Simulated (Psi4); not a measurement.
Al₂Cl₂F₄, singlet, at a GFN2-xTB geometry (such geometries of metal compounds can be far from the true shape); R2SCAN/STO-3G (Psi4).

Psi4 was given this input:
```
memory 2 GB

molecule {
0 1
  Al    1.45964656   -0.00886966    0.00954025
  Al   -1.45964656    0.00886966   -0.00954025
  Cl    0.00973733    1.60173173   -0.00065421
  F     2.23181311   -0.01297337    1.45524415
  F     2.25063673   -0.01426459   -1.42594686
  Cl   -0.00973733   -1.60173173    0.00065421
  F    -2.25063673    0.01426459    1.42594686
  F    -2.23181311    0.01297337   -1.45524415
}

set basis sto-3g

energy('r2scan')
print_variables()
```

**Question.** What does Psi4 print? Leave out banner, timings and long lists.

**Answer.** 
```
   => Loading Basis Set <=

    Name: STO-3G
    Role: ORBITAL
    Keyword: BASIS

         ---------------------------------------------------------
                                   SCF
               by Justin Turney, Rob Parrish, Andy Simmonett
                          and Daniel G. A. Smith
                              RKS Reference
         ---------------------------------------------------------

  ==> Geometry <==

    Molecular point group: ci
    Full point group: Ci

    Geometry (in Angstrom), charge = 0, multiplicity = 1:

       Center              X                  Y                   Z               Mass
    ------------   -----------------  -----------------  -----------------  -----------------
         AL           1.459646560000    -0.008869660000     0.009540250000    26.981538530000
         AL          -1.459646560000     0.008869660000    -0.009540250000    26.981538530000
         CL           0.009737330000     1.601731730000    -0.000654210000    34.968852682000
         F            2.231813110000    -0.012973370000     1.455244150000    18.998403162730
         F            2.250636730000    -0.014264590000    -1.425946860000    18.998403162730
         CL          -0.009737330000    -1.601731730000     0.000654210000    34.968852682000
         F           -2.250636730000     0.014264590000     1.425946860000    18.998403162730
         F           -2.231813110000     0.012973370000    -1.455244150000    18.998403162730

  Running in ci symmetry.

  Rotational constants: A =      0.05000  B =      0.02576  C =      0.02493 [cm^-1]
  Rotational constants: A =   1498.96294  B =    772.21738  C =    747.41499 [MHz]
  Nuclear repulsion =  781.005354317932870

  Charge       = 0
  Multiplicity = 1
  Electrons    = 96
  Nalpha       = 48
  Nbeta        = 48

  ==> Algorithm <==

  SCF Algorithm Type is DF.
  DIIS enabled.
  MOM disabled.
  Fractional occupation disabled.
  Guess Type is SAD.
  Energy threshold   = 1.00e-06
  Density threshold  = 1.00e-06
  Integral threshold = 1.00e-12

  ==> Primary Basis <==

  Basis Set: STO-3G
    Blend: STO-3G
    Number of shells: 32
    Number of basis functions: 56
    Number of Cartesian functions: 56
    Spherical Harmonics?: true
    Max angular momentum: 1

  ==> DFT Potential <==

   => LibXC <=

    Version 7.1.2
    S. Lehtola, C. Steigemann, M. J. T. Oliveira, and M. A. L. Marques,  SoftwareX 7, 1–5 (2018) (10.1016/j.softx.2017.11.002)

   => Composite Functional: R2SCAN <=

    r2SCAN Meta-GGA XC Functional  (0.1021/acs.jpclett.0c02405)
    J. W. Furness, A. D. Kaplan, J. Ning, J. P. Perdew, J. Sun  J. Phys. Chem. Lett.  11, 8208–8215, 2020

    Deriv               =              1
    GGA                 =           TRUE
    Meta                =           TRUE

    Exchange Hybrid     =          FALSE
    MP2 Hybrid          =          FALSE

   => Exchange Functionals <=

    1.0000   XC_MGGA_X_R2SCAN

   => Correlation Functionals <=

    1.0000   XC_MGGA_C_R2SCAN

   => LibXC Density Thresholds  <==

    XC_MGGA_C_R2SCAN:  1.00E-15
    XC_MGGA_X_R2SCAN:  1.00E-11

   => Molecular Quadrature <=

    Radial Scheme          =       TREUTLER
    Pruning Scheme         =           NONE
    Nuclear Scheme         =       TREUTLER

    Blocking Scheme        =         OCTREE
    BS radius alpha        =              1
    Pruning alpha          =              1
    Radial Points          =             75
    Spherical Points       =            302
    Total Points           =         165363
    Total Blocks           =           1305
    Max Points             =            256
    Max Functions          =             49
    Weights Tolerance      =       1.00E-15

   => Loading Basis Set <=

    Name: (STO-3G AUX)
    Role: JKFIT
    Keyword: DF_BASIS_SCF

  ==> Integral Setup <==

  SCF_SUBTYPE=INCORE selected. In-core MEM_DF algorithm will be used.
  Using in-core AOs.

  ==> MemDFJK: Density-Fitted J/K Matrices <==

    J tasked:                   Yes
    K tasked:                    No
    wK tasked:                   No
    Algorithm:                 Core
    Schwarz Cutoff:           1E-12
    Mask sparsity (%):      10.2041
    Fitting Condition:        1E-10

   => Auxiliary Basis Set <=

  Basis Set: (STO-3G AUX)
    Blend: DEF2-UNIVERSAL-JKFIT
    Number of shells: 252
    Number of basis functions: 820
    Number of Cartesian functions: 992
    Spherical Harmonics?: true
    Max angular momentum: 4

  Minimum eigenvalue in the overlap matrix is 3.0978602953E-01.
  Reciprocal condition number of the overlap matrix is 1.6382610930E-01.
    Using symmetric orthogonalization.

  ==> Pre-Iterations <==

  SCF Guess: Superposition of Atomic Densities via on-the-fly atomic UHF (no occupation information).

   -------------------------
    Irrep   Nso     Nmo
   -------------------------
     Ag        28      28
     Au        28      28
   -------------------------
    Total      56      56
   -------------------------

  ==> Iterations <==

                           Total Energy        Delta E     RMS |[F,P]|

   @DF-RKS iter SAD: -1780.99260019708163   -1.78099e+03   0.00000e+00
   @DF-RKS iter   1: -1782.97182193763638   -1.97922e+00   1.33181e-02 DIIS/ADIIS
   @DF-RKS iter   2: -1782.51655041260278    4.55272e-01   2.67118e-02 DIIS/ADIIS
   @DF-RKS iter   3: -1783.19674321252751   -6.80193e-01   2.01783e-03 DIIS/ADIIS
   @DF-RKS iter   4: -1783.20130595550904   -4.56274e-03   4.87529e-04 DIIS/ADIIS
   @DF-RKS iter   5: -1783.20163503996605   -3.29084e-04   3.40312e-05 DIIS
   @DF-RKS iter   6: -1783.20163652825477   -1.48829e-06   1.07837e-06 DIIS
   @DF-RKS iter   7: -1783.20163652978340   -1.52863e-09   3.20713e-08 DIIS
  Energy and wave function converged.

  ==> Post-Iterations <==

   Electrons on quadrature grid:
      Ntotal   =   96.0000137331 ; deviation = 1.373e-05

    Orbital Energies [Eh]
    ---------------------

    Doubly Occupied:

       1Ag  -100.107256     1Au  -100.107241     2Au   -55.200499
       2Ag   -55.200454     3Ag   -24.057199     3Au   -24.057162
       4Au   -24.057110     4Ag   -24.057107     5Ag    -9.174113
       5Au    -9.173510     6Ag    -6.930844     6Au    -6.930739
       7Ag    -6.930636     7Au    -6.929976     8Au    -6.922512
       8Ag    -6.922293     9Au    -3.971888     9Ag    -3.971318
      10Au    -2.449841    10Ag    -2.448265    11Ag    -2.448024
      11Au    -2.447929    12Ag    -2.444438    12Au    -2.443712
      13Ag    -0.984032    13Au    -0.983224    14Au    -0.972780
      14Ag    -0.972704    15Ag    -0.797315    15Au    -0.765463
      16Au    -0.389312    16Ag    -0.386596    17Ag    -0.354834
      17Au    -0.300928    18Au    -0.296940    18Ag    -0.273963
      19Ag    -0.250976    19Au    -0.234804    20Ag    -0.211192
      20Au    -0.200162    21Au    -0.160591    21Ag    -0.149961
      22Au    -0.147931    22Ag    -0.144515    23Ag    -0.128188
      23Au    -0.127647    24Au    -0.127452    24Ag    -0.126884

    Virtual:

      25Au     0.163190    25Ag     0.163656    26Au     0.263014
      26Ag     0.297994    27Ag     0.318040    27Au     0.348869
      28Au     0.423529    28Ag     0.449457

    Final Occupation by Irrep:
             Ag    Au
    DOCC [    24,   24 ]
    NA   [    24,   24 ]
    NB   [    24,   24 ]

  @DF-RKS Final Energy: -1783.20163652978340

   => Energetics <=

    Nuclear Repulsion Energy =            781.0053543179328699
    One-Electron Energy =               -4043.3944177717130515
    Two-Electron Energy =                1615.6255959319300928
    DFT Exchange-Correlation Energy =    -136.4381690079333396
    Empirical Dispersion Energy =           0.0000000000000000
    VV10 Nonlocal Energy =                  0.0000000000000000
    Total Energy =                      -1783.2016365297834000

Computation Completed

Properties will be evaluated at   0.000000,   0.000000,   0.000000 [a0]

Properties computed using the SCF density matrix

 Multipole Moments:

 ------------------------------------------------------------------------------------
     Multipole            Electronic (a.u.)      Nuclear  (a.u.)        Total (a.u.)
 ------------------------------------------------------------------------------------

 L = 1.  Multiply by 2.5417464519 to convert [e a0] to [Debye]
 Dipole X            :          0.0000000            0.0000000            0.0000000
 Dipole Y            :          0.0000000           -0.0000000           -0.0000000
 Dipole Z            :          0.0000000            0.0000000            0.0000000
 Magnitude           :                                                    0.0000000

 ------------------------------------------------------------------------------------

  Variable Map:
  ----------------------------------------------------------------------------
  "CURRENT ENERGY"              =>   -1783.201636529783
  "CURRENT REFERENCE ENERGY"    =>   -1783.201636529783
  "DD SOLVATION ENERGY"         =>       0.000000000000
  "DFT FUNCTIONAL TOTAL ENERGY" =>   -1783.201636529783
  "DFT TOTAL ENERGY"            =>   -1783.201636529783
  "DFT VV10 ENERGY"             =>       0.000000000000
  "DFT XC ENERGY"               =>    -136.438169007933
  "GRID ELECTRONS ALPHA"        =>      48.000006866558
  "GRID ELECTRONS BETA"         =>      48.000006866558
  "GRID ELECTRONS TOTAL"        =>      96.000013733117
  "NUCLEAR REPULSION ENERGY"    =>     781.005354317933
  "ONE-ELECTRON ENERGY"         =>   -4043.394417771713
  "PCM POLARIZATION ENERGY"     =>       0.000000000000
  "PE ENERGY"                   =>       0.000000000000
  "SCF ITERATION ENERGY"        =>   -1783.201636529783
  "SCF ITERATIONS"              =>       7.000000000000
  "SCF TOTAL ENERGY"            =>   -1783.201636529783
  "TWO-ELECTRON ENERGY"         =>    1615.625595931930
  "XC GRID RADIAL POINTS"       =>      75.000000000000
  "XC GRID SPHERICAL POINTS"    =>     302.000000000000
  "XC GRID TOTAL POINTS"        =>  165363.000000000000

  Array Variable Map:
  ----------------------------------------------------------------------------
  "CURRENT DIPOLE"              =>       0.000000000000 ... 0.000000000000 1 by 3
  "SCF DIPOLE"                  =>       0.000000000000 ... 0.000000000000 1 by 3
  "SCF TOTAL ENERGIES"          =>   -1780.992600197082 ... -1783.201636529783 1 by 8
```
